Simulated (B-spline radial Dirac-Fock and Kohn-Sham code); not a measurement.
**What relativity does to the binding energies of Np**

System: the Np atom in the configuration 1s2 2s2 2p6 3s2 3p6 3d10 4s2 4p6 4d10 4f14 5s2 5p6 5d10 5f4 6s2 6p6 6d1 7s2.

Both columns are ΔSCF binding energies of the configuration average from a B-spline atomic structure program: non-relativistic Hartree-Fock with a point nucleus, and Dirac-Fock with a finite nucleus and the Coulomb interaction alone, averaged over the two j levels with weights 2j+1.

```csv
shell,Hartree-Fock (eV),Dirac-Fock (eV),shift (eV),shift (%)
1s,103343.7,119434.3,+16090.56,+15.57
2s,18099.1,22545.2,+4446.04,+24.56
2p,17490.7,19021.4,+1530.71,+8.75
3s,4632.8,5776.8,+1144.03,+24.69
3p,4335.4,4773.2,+437.83,+10.10
3d,3785.6,3753.7,-31.88,-0.84
4s,1209.6,1519.8,+310.18,+25.64
4p,1070.8,1183.0,+112.27,+10.48
4d,813.6,799.8,-13.74,-1.69
4f,455.6,414.6,-40.97,-8.99
5s,277.2,350.6,+73.39,+26.48
5p,220.9,242.4,+21.49,+9.73
5d,121.1,113.4,-7.76,-6.41
5f,15.02,6.78,-8.24,-54.84
6s,44.86,57.70,+12.84,+28.63
6p,27.01,28.90,+1.89,+7.00
6d,6.44,4.48,-1.96,-30.44
7s,4.41,5.34,+0.93,+21.12
```

Relativity binds 1s, 2s, 2p, 3s, 3p, 4s, 4p, 5s, 5p, 6s, 6p, 7s more strongly, among those listed most of all 6s in relative terms, and 3d, 4d, 4f, 5d, 5f, 6d more weakly, because the contracted s and p shells screen the nucleus better.

Values without a named source are computed, but for edge energies of neutral atoms, which are taken from tables.
